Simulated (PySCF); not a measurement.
## Relatives of 2,3,3,3-tetrafluoropropene: C–F bond dissociation enthalpy (kJ/mol), weakest such bond computed

Level of theory: M06-2X/def2-TZVP single points in PySCF, grid level 3; every species was optimised with PBE0-D3(BJ)/def2-SVP. Enthalpies at 298.15 K use unscaled GFN2-xTB harmonic frequencies. These were taken at the GFN2-xTB minima.

Starting point: `C=C(F)C(F)(F)F` (C3H2F4), 497 (`C=C(F)[C](F)F` + F•).

```tsv
molecule	value	change	site or products
C[C@@H](F)C(F)(F)F (C3H4F4)	469	-28	C[CH]C(F)(F)F + F•
FC(F)(F)C(F)(F)Cl (C2ClF5)	490	-7	F[C](Cl)C(F)(F)F + F•
1,1,1-trifluoropropane, CCC(F)(F)F (C3H5F3)	537	40	CC[C](F)F + F•
```

Gas phase, one low conformer a species, no spin-orbit coupling; the best conformer of a species may have been missed, which can turn small differences round.

Problem. How does the value change on going from the starting point to trifluoroacetamide, `NC(=O)C(F)(F)F` (C2H2F3NO)?

Solution. It rises by 9 to 506 (`NC(=O)[C](F)F` + F•).

Time and hardware: 5 timed runs behind this (inputs of 8 to 11 atoms) took 5.5 to 8.4 min of wall time each (median 6.6 min), on one thread of various Arm Neoverse and Intel Xeon processors. The hosts were shared with other jobs.
